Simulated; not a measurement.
Results of a calculation; reference values are marked as such.
Polarisability of neutral antimony, [Kr] 4d10 5s2 5p3, at imaginary frequency. Level of theory: non-relativistic Kohn-Sham, exchange-only LDA, spin-polarised, spherical densities, point nucleus; open shells are filled with parallel spins first (spin-orbit coupling, left out, can overturn this in heavy ions); relativity is left out, which matters for an element this heavy (a radial shooting solver on a logarithmic mesh with Libxc functionals). Response by self-consistent Sternheimer equations with the Hartree and adiabatic exchange-only LDA kernel.

w (hartree),alpha1(iw) (bohr^3)
0.00266,52.27
0.0143,52.10
0.0360,51.20
0.0697,48.54
0.118,43.17
0.186,35.20
0.280,26.10
0.413,17.69
0.605,11.15
0.892,6.667
1.35,3.845
2.12,2.106
3.59,1.010
6.94,0.3621
17.5,0.07859

Static values: alpha1 = 52.28 bohr^3 (7.747 angstrom^3; uncoupled 81.68). C6 = 593.2, triple-dipole C9 = 21960 atomic units. One-pole (London) frequency 4 C6 / (3 alpha1^2) = 0.289 hartree, against 0.179 for minus the highest occupied eigenvalue. The dipole shielding factor is 1.000, as the force sum rule N/Z = 1.000 demands. Recommended static value: 43 bohr^3 (Schwerdtfeger and Nagle, 2023 table).

The calculation behind this needed 1.9 s (wall time) on one thread (processor not recorded).
